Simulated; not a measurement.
Program: an electronic-structure code.

The input (input.yaml):

```yaml
crystal:
  periodic: [false, false, false]
  atoms:
    - { symbol: Si, position_ang: [-1.481815, 1.708992, 0.198839] }
    - { symbol: Si, position_ang: [0.422088, 0.687986, 1.136912] }
    - { symbol: C, position_ang: [0.617761, -1.096957, 0.515999] }
    - { symbol: Si, position_ang: [0.683864, -1.316194, -1.341886] }
    - { symbol: Cl, position_ang: [1.017369, -3.321615, -1.80846] }
    - { symbol: H, position_ang: [-1.749469, 3.021683, 0.858065] }
    - { symbol: H, position_ang: [-1.279017, 1.940599, -1.262524] }
    - { symbol: H, position_ang: [-2.6769, 0.829632, 0.37457] }
    - { symbol: H, position_ang: [0.304104, 0.687415, 2.626468] }
    - { symbol: H, position_ang: [1.633611, 1.482446, 0.770525] }
    - { symbol: H, position_ang: [1.537792, -1.521364, 0.954822] }
    - { symbol: H, position_ang: [-0.225933, -1.69491, 0.903182] }
    - { symbol: H, position_ang: [1.790869, -0.520126, -1.935241] }
    - { symbol: H, position_ang: [-1.331815, 1.808992, 0.198839] }
basis:
  gaussian: { orbitals: def2-SVP }
hamiltonian:
  xc: b3lyp
  dispersion: d4
neb:
  order_check: false
  images: 7
  f_tol: 0.05
  max_iterations: 8
  initial_path: linear
  final_atoms:
    - { symbol: Si, position_ang: [-1.23642405, 1.79900515, 0.06901364] }
    - { symbol: Si, position_ang: [0.45780437, 0.59027705, 1.17025749] }
    - { symbol: C, position_ang: [0.50266932, -1.22209848, 0.5905398] }
    - { symbol: Si, position_ang: [0.42685217, -1.50039948, -1.26025258] }
    - { symbol: Cl, position_ang: [1.76459632, -0.20583217, -2.20692856] }
    - { symbol: H, position_ang: [-1.32511331, 3.1880008, 0.61164661] }
    - { symbol: H, position_ang: [-0.95188417, 1.86640493, -1.394669] }
    - { symbol: H, position_ang: [-2.55783307, 1.12693662, 0.26486767] }
    - { symbol: H, position_ang: [0.20676182, 0.62152592, 2.64397772] }
    - { symbol: H, position_ang: [1.77710683, 1.2366761, 0.9153492] }
    - { symbol: H, position_ang: [1.4155917, -1.69390918, 0.99396303] }
    - { symbol: H, position_ang: [-0.35756057, -1.75331915, 1.0378582] }
    - { symbol: H, position_ang: [-0.93383188, -1.19022755, -1.77548502] }
    - { symbol: H, position_ang: [0.79836553, -2.89214057, -1.63113621] }
```

Run as:

```bash
$ dft run input.yaml --threads 2 --pin off --max-ram 3072MiB --backend cpu --events-out ev --progress --plain --runs-dir out
```

Problem. What happens when this is run, and what is wrong with the input?

Solution. The last atom was typed 0.18 Å from the first. The program accepted the input, but its numbers aren't properties of this system. The run was cut off at its time limit.

```
WARN: NEB end point (image 0): max|allowed force component| = 3.673e3 eV/Å (the criterion of neb.relax_end_points is 1.000e-2). That is over neb.f_tol: it is no minimum, so the barrier can be far off. Relax it first
NEB end point (image 8): max|allowed force component| = 1.432e-2 eV/Å (the criterion of neb.relax_end_points is 1.000e-2)
NEB iter   1: max|band force component| = 5.120e1 eV/Å  barrier→ = 0.0000 eV  barrier← = 455.4139 eV  Δτ_max = 0.2000 Å  (280 SCF iters)
NEB iter   2: max|band force component| = 1.047e1 eV/Å  barrier→ = 0.0000 eV  barrier← = 455.4139 eV  Δτ_max = 0.2000 Å  (203 SCF iters)
NEB iter   3: max|band force component| = 6.119e0 eV/Å  barrier→ = 0.0000 eV  barrier← = 455.4139 eV  Δτ_max = 0.2000 Å  (197 SCF iters)
Error: SIGTERM received: run cancelled behind 270 evaluations of the mean field
```

Time and hardware: the B3LYP-D4/def2-SVP path search behind this (14 atoms in its input) was stopped at its time limit after 90 s of wall time on 2 threads of Arm Neoverse V2, with a peak memory of 0.35 GiB. The host was shared with other jobs. The program was a development build.
